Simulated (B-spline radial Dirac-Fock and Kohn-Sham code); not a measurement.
# The free actinium atom: differential elastic cross section for electrons at 63.6 eV

Level of theory: relativistic (Dirac) partial waves in the static field of the Dirac-Fock atom with Furness-McCarthy exchange, without polarisation or absorption potentials; a B-spline atomic structure program. Below a few hundred eV the neglected polarisation potential matters, most of all at small angles.

```csv
θ (°),dσ/dΩ (a₀²/sr),Sherman function
5,204,0.003
10,126,0.007
15,59.3,0.012
20,21.5,0.018
25,5.73,0.006
30,1.14,-0.173
35,0.813,-0.340
40,1.50,-0.154
45,1.93,-0.058
50,1.81,0.017
55,1.33,0.119
60,0.830,0.297
65,0.539,0.525
70,0.515,0.517
75,0.656,0.313
80,0.796,0.140
85,0.822,0.002
90,0.738,-0.144
95,0.658,-0.298
100,0.741,-0.343
105,1.09,-0.250
110,1.69,-0.149
115,2.36,-0.084
120,2.86,-0.044
125,2.93,-0.016
130,2.49,0.006
135,1.64,0.032
140,0.712,0.084
145,0.139,0.271
150,0.334,-0.010
155,1.52,-0.032
160,3.62,-0.023
165,6.25,-0.016
170,8.82,-0.010
175,10.7,-0.005
```

The total elastic cross section is 53.7 a₀², the first transport cross section 22.3 a₀² and the second, weighted with (3/2) sin²θ, 17.8 a₀². The mean deflection is ⟨1 − cos θ⟩ = 0.416, and 22 % of the collisions scatter beyond 90°.

On this grid of angles the cross section has minima near 35°, 70°, 95°, 145°, from interference among the few low partial waves with large phase shifts.

Phase shifts modulo π (rad) for κ = −1 to −5: 0.184, 0.713, 0.853, 0.115, 1.359.

Values without a named source are computed, but for edge energies of neutral atoms, which are taken from tables.
